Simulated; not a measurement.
Results of a calculation; reference values are marked as such.
Species: Cf4+. Configuration: [Hg] 5f8 6p5.5 6f0.5 (fractional occupations, a model configuration).

Level of theory: Dirac Kohn-Sham, PW91, spin-unpolarised, spherical densities, point nucleus; open shells are shared between the two j in proportion to 2j + 1 (a radial shooting solver on a logarithmic mesh with Libxc functionals).

Energy parts (hartree):
total: -33107.6394
kinetic: 42295.8940
electron-nucleus: -86918.1601
Hartree: 12055.1482
exchange-correlation: -540.5215

Orbitals (lengths in bohr, moments of r in powers of bohr; r(max) is where P^2 peaks):
orbital      occ.  eigenvalue (hartree)      <r>   <1/r>    r(max)
1s1/2           2             -4980.040  0.01237   139.0  0.007182
2s1/2           2             -954.5470  0.05106   35.63   0.04388
2p1/2           2             -921.8652  0.04098   35.45   0.03073
2p3/2           4             -728.0339  0.05209   24.53   0.04050
3s1/2           2             -247.0948   0.1334   12.84    0.1244
3p1/2           2             -232.3271   0.1249   12.71    0.1147
3p3/2           4             -186.9187   0.1448   9.808    0.1340
3d3/2           4             -164.3107   0.1244   9.713    0.1025
3d5/2           6             -155.4684   0.1301   9.171    0.1075
4s1/2           2             -66.58061   0.2883   5.502    0.2760
4p1/2           2             -59.82222   0.2858   5.381    0.2715
4p3/2           4             -47.60763   0.3240   4.387    0.3081
4d3/2           4             -37.09819   0.3182   4.213    0.2949
4d5/2           6             -34.91006   0.3293   4.022    0.3050
4f5/2           6             -21.06556   0.3131   3.778    0.2556
4f7/2           8             -20.46579   0.3184   3.707    0.2600
5s1/2           2             -16.60197   0.5890   2.487    0.5640
5p1/2           2             -13.85823   0.6082   2.371    0.5769
5p3/2           4             -10.74446   0.6882   1.994    0.6500
5d3/2           4              -6.76310   0.7544   1.778    0.6905
5d5/2           6              -6.29783   0.7815   1.703    0.7134
6s1/2           2              -3.78778    1.267   1.065     1.174
6p1/2     1.83333              -2.93978    1.389  0.9592     1.265
6p3/2     3.66667              -2.38208    1.598  0.8091     1.451
5f5/2     3.42857              -1.95320    1.062   1.236    0.8493
5f7/2     4.57143              -1.88434    1.086   1.206    0.8654
6f5/2    0.214286              -0.63811    3.792  0.3287     3.374
6f7/2    0.285714              -0.63343    3.833  0.3260     3.419

The highest occupied level is 6f7/2 at -17.236 eV. Summed over all electrons, <r^2> = 51.71 bohr^2, which gives a Langevin (diamagnetic) susceptibility term of -41 x 10^-6 cm^3/mol.

Time and hardware: the run behind this took 0.33 s on one thread (processor not recorded).
